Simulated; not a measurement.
Task: The table gives one normalised radial function P(r) = r R(r) of No+ in [Rn] 5f12 7s1 7p2 (r in bohr). Method: scalar-relativistic Kohn-Sham, r2SCAN, spin-polarised, spherical densities, finite nucleus; open shells are filled with parallel spins first (spin-orbit coupling, left out, can overturn this in heavy ions); meta-GGA in the generalised Kohn-Sham scheme; Fermi nuclear charge, rms radius 5.9 fm (estimated from 0.836 A^(1/3) + 0.57 fm); computed with a radial shooting solver on a logarithmic mesh with Libxc functionals.

r	P
0.0007957	0.0304
0.001096	0.0363
0.001521	0.0426
0.002095	0.0485
0.002885	0.0533
0.003973	0.0552
0.005471	0.0519
0.007595	0.0402
0.01046	0.0179
0.0144	-0.0150
0.01984	-0.0525
0.02732	-0.0784
0.03792	-0.0676
0.05222	-0.0050
0.07191	0.0817
0.09904	0.1074
0.1364	0.0033
0.1893	-0.1409
0.2607	-0.0912
0.3591	0.1412
0.4945	0.1897
0.6809	-0.1059
0.9377	-0.3317
1.302	-0.1038
1.793	0.3675
2.469	0.6614
3.4	0.5912
4.682	0.2982
6.5	0.0761
8.951	0.0083
12.33	0.0003

Which n and l does it have? It may be an empty orbital.

Result: n = 7, l = 0: the number of nodes gives n - l - 1 = 6, the rise at small r (about r^(l+1), flatter next to the nucleus through relativity) gives l, and the extent must fit the shell. The curve is that of 7s up; the table hardly tells the two spins apart. 7s up: eigenvalue -15.603 eV, 6 radial nodes at r = 0.0126, 0.0532, 0.137, 0.298, 0.620, 1.40 bohr, <r> = 3.03 bohr, 90 % of the charge inside 4.33 bohr.

Run time: the calculation behind this took 0.31 s (wall time) on one thread (processor not recorded).
